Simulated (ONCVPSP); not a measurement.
Plane-wave convergence, ONCV potential for Cr

```
Element                 : chromium (Cr)
Generator               : ONCVPSP 4.0.1
Type                    : optimised norm-conserving Vanderbilt (ONCV)
Functional              : PBE
Relativity              : non-relativistic
Frozen core             : [Ne]
Valence charge          : 14
Reference configuration : 3s2 3p6 3d5 4s1
Partial waves           : 3s+4s: rc 1.60 bohr, ncon 3, nbas 8, qcut 6.4 1/bohr, 3 projectors, debl 2.1 Ha; 3p: rc 0.95 bohr, ncon 5, nbas 10, qcut 8.2 1/bohr, 2 projectors, debl 2.1 Ha; 3d: rc 1.95 bohr, ncon 4, nbas 8, qcut 9.7 1/bohr, 1 projector; f scattering state at 0.22 Ha: rc 2.00 bohr, ncon 3, nbas 6, qcut 6 1/bohr, 2 projectors, debl 1.8 Ha
Local potential         : polynomial inside 0.75 bohr (lpopt 2, dvloc0 0 Ha)
Core correction         : Teter function, fcfact 3.5, rcfact 1.5
```

Problem. For each optimised wave give the share of its norm inside rc, the residual kinetic energy above qcut (Ha) and the cutoffs (Ha) for errors of 10, 1, 0.1 and 0.01 mHa per electron.

Solution.

```csv
wave,norm inside rc,residual KE,10 mHa,1 mHa,0.1 mHa,0.01 mHa
3s,0.960,5.1e-06,7.2,9.4,11.8,18.7
4s,0.044,8.2e-06,5.0,7.4,14.1,20.1
s projector 3,0.140,1.3e-04,7.0,14.0,21.1,47.7
3p,0.541,1.7e-03,18.9,57.6,323.0,378.6
p projector 2,0.063,3.0e-04,15.8,21.6,75.0,411.8
3d,0.766,3.1e-06,25.3,31.1,35.9,40.4
f projector 1,0.001,1.8e-08,0.6,1.1,3.1,7.8
f projector 2,0.235,1.7e-04,10.6,15.1,19.5,43.6
```

The occupied waves need 58 Ha and 323 Ha for 1 and 0.1 mHa. Rows with under 1 % of the norm inside rc give no meaningful cutoff. Note: no bound ghost flagged; GHOST(+) flagged for f at 95.3 eV. 1 of 4 tests not solved or not reliable.

Time and hardware: the ONCVPSP run behind this took 6 s of wall time on one thread (processor not recorded).
